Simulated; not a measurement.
In(H)(Cl)2(NH3) (Cl₂H₄InN), SMILES N.[Cl][InH][Cl] (of its parts, which are bonded in the computed structure), neutral, multiplicity 1.

Geometry optimised at B3LYP-D3(BJ)/def2-SVP. The structure was generated by enumeration; whether it is a known compound was not checked. The def2 effective core potentials stand for the cores of In; spin–orbit coupling is left out.

Two levels are set side by side: PBE/def2-SVPD and PBE0/def2-SVPD. Energy differences of separate SCF runs at the same geometry; the states with an electron removed or added have multiplicity 2 and 2. Differences are taken from unrounded values.

```
quantity                            PBE
---------------------------------  ----
vertical ionisation energy (eV)    9.78
vertical singlet–triplet gap (eV)  4.90
```

Q: These are the PBE values. What does PBE0 give? (An estimate is asked for; the answer gives what the named calculation found.)

A: 
```json
[
 {"quantity": "vertical ionisation energy (eV)", "PBE0": "10.28", "PBE minus PBE0": "-0.50"},
 {"quantity": "vertical singlet–triplet gap (eV)", "PBE0": "5.46", "PBE minus PBE0": "-0.56"}
]
```
